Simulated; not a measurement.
Ca+, configuration [Ar] 4s0.75 4p0.25 (fractional occupations, a model configuration). Method: non-relativistic Kohn-Sham, XLYP, spin-polarised, spherical densities, point nucleus; open shells are filled with parallel spins first; computed with a radial shooting solver on a logarithmic mesh with Libxc functionals.

Local quantities along the radius. ELF = 1/(1 + alpha^2) is the electron localisation function; alpha = (tau - tau_W)/tau_unif compares the Pauli kinetic energy density with that of the uniform gas (summed over spins).

```
   r/bohr * ELF (the largest magnitude, 1, reaches the edge; | marks zero)
  0.00657 |                                                      *
 0.007527 |                                                      *
 0.008624 |                                                      *
  0.00988 |                                                      *
  0.01132 |                                                      *
  0.01307 |                                                      *
  0.01498 |                                                      *
  0.01716 |                                                      *
  0.01966 |                                                      *
  0.02252 |                                                      *
   0.0258 |                                                      *
  0.02956 |                                                      *
  0.03387 |                                                      *
  0.03912 |                                                      *
  0.04481 |                                                     *
  0.05134 |                                                    *
  0.05882 |                                                   *
  0.06739 |                                               *
  0.07721 |                                        *
  0.08846 |                             *
   0.1013 |                   *
    0.117 |              *
   0.1341 |             *
   0.1536 |                 *
    0.176 |                          *
   0.2017 |                                   *
    0.231 |                                         *
   0.2647 |                                             *
   0.3032 |                                              *
   0.3502 |                                             *
   0.4012 |                                        *
   0.4597 |                           *
   0.5267 |           *
   0.6034 |     *
   0.6913 |        *
    0.792 |                      *
   0.9074 |                                       *
    1.048 |                                              *
    1.201 |                                               *
    1.375 |                                              *
    1.576 |                                          *
    1.805 |                                *
    2.068 |                *
     2.37 |      *
    2.715 |      *
    3.135 |                 *
    3.592 |                                  *
    4.116 |                                         *
    4.715 |                                       *
    5.402 |                              *
    6.189 |               *
    7.091 |     *
    8.124 |*
    9.382 *
    10.75 *
```

On this mesh the ELF has minima near r = 0.13, 0.60, 2.7 bohr, which separate the shells, and maxima near 0.30 (0.85), 1.2 (0.88), 4.1 (0.77).

Self-consistent cycle (total energy in hartree, residual of the potential): 1: -677.296557, 2e+00; 2: -677.435212, 1e+00; 3: -677.501041, 2e-01; 4: -677.502093, 2e-02; 5: -677.502129, 7e-03; 6: -677.502134, 5e-04; 7: -677.502134, 5e-05; 8: -677.502134, 5e-06; 9: -677.502134, 3e-06; 10: -677.502134, 1e-06; 11: -677.502134, 4e-07; 12: -677.502134, 3e-09.

The run behind this took 0.14 s on one thread (processor not recorded).
